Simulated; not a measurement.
Results of a calculation; reference values are marked as such.
All-electron atom: the silver ion Ag2+ in [Ar] 3d10 4s1.75 4p6 4d9 5s0.25 (fractional occupations, a model configuration).

Level of theory: Dirac Kohn-Sham, PBE, spin-unpolarised, spherical densities, finite nucleus; open shells are shared between the two j in proportion to 2j + 1; Fermi nuclear charge, rms radius 4.5454 fm (a radial shooting solver on a logarithmic mesh with Libxc functionals).

Energy parts (eV):
part                       energy
total                 -144632.282
kinetic                151355.369
electron-nucleus      -349671.413
Hartree                 57728.939
exchange-correlation    -4045.179

Orbitals (lengths in bohr, moments of r in powers of bohr):
orbital,occ.,eigenvalue (eV),<1/r>
1s1/2,2,-25339.68,49.44
2s1/2,2,-3751.339,11.39
2p1/2,2,-3487.910,11.37
2p3/2,4,-3312.578,10.68
3s1/2,2,-708.1856,3.984
3p1/2,2,-603.3823,3.889
3p3/2,4,-572.4346,3.722
3d3/2,4,-386.9103,3.558
3d5/2,6,-380.6779,3.515
4s1/2,1.75,-119.2656,1.527
4p1/2,2,-86.1335,1.407
4p3/2,4,-80.9633,1.354
4d3/2,3.6,-30.5684,1.043
4d5/2,5.4,-29.9356,1.029
5s1/2,0.25,-21.2827,0.5117
5p1/2,0,-15.0505,0.4239
5p3/2,0,-14.5915,0.4116

The highest occupied level is 5s1/2 at -21.283 eV. Summed over all electrons, <r^2> = 30.99 bohr^2, which gives a Langevin (diamagnetic) susceptibility term of -24.5 x 10^-6 cm^3/mol. The electron density at the nucleus is 1.457e+05 e/bohr^3.

Cost: the calculation behind this took 0.12 s on one thread (processor not recorded).
